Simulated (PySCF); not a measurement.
# What settings do to a single point of [La(HCOO)]2+

The sound run of [La(HCOO)]2+ (singlet) uses PySCF 2.14.0, RKS BP86, La lcecp-1-SVP with ECP46, O def2-SVP, C def2-SVP, H def2-SVP; non-relativistic Hamiltonian with scalar-relativistic core potentials where named; density fitting; no spin-orbit coupling, grid (50, 194), threshold 1e-8 Eh and 55 cycles, at the relaxed geometry:

```xyz
5

La    0.0000    0.0000   -0.3907
O     1.1014    0.0000    1.6033
O    -1.1014    0.0000    1.6033
C     0.0000    0.0000    2.2884
H     0.0000    0.0000    3.4047
```

There La1 has a Mulliken charge of 1.95 e and the dipole about the centre of mass is 3.59 D. Each run below changes one thing and starts from free metal ions and neutral atoms unless it says otherwise; with 55 cycles, smearing, a level shift and second-order steps follow where DIIS fails, and their cycles count. Energy shifts count from the sound run. On f atoms grids over 110 angular points are at least (60, 302).

```csv
change,outcome,cycles,energy shift (eV),largest force component (eV/Å),charge on La1 (e),dipole about the centre of mass (D)
threshold 1e-06,converged,9,0.0000,0.00,1.95,3.59
start from a density of up to 30 smeared cycles (not counted),converged,8,0.0000,0.00,1.95,3.59
all coordinates × 0.94,converged,10,0.80,6.21,1.88,3.09
cycle limit 5,not converged,5,–,–,–,–
```

Q: How does the run with this change end: spin (2S) set to 8, limit 59 cycles?

A: outcome converged, cycles 12, energy shift (eV) 32.39, largest force component (eV/Å) 13.33, charge on La1 (e) 0.53, dipole about the centre of mass (D) 8.88.

Unsound on purpose, so not properties of the compound: spin (2S) set to 8, limit 59 cycles.

Forces carry noise of the integration grid, about 0.01 to 0.03 eV/Å.

Time and hardware: 7 timed runs behind this (inputs of 5 atoms; 1 unconverged or failed) lasted 0.9 to 24 s of wall time each (median 3.4 s), on 2 threads of Arm Neoverse V1. The hosts were shared, so the times are rough.
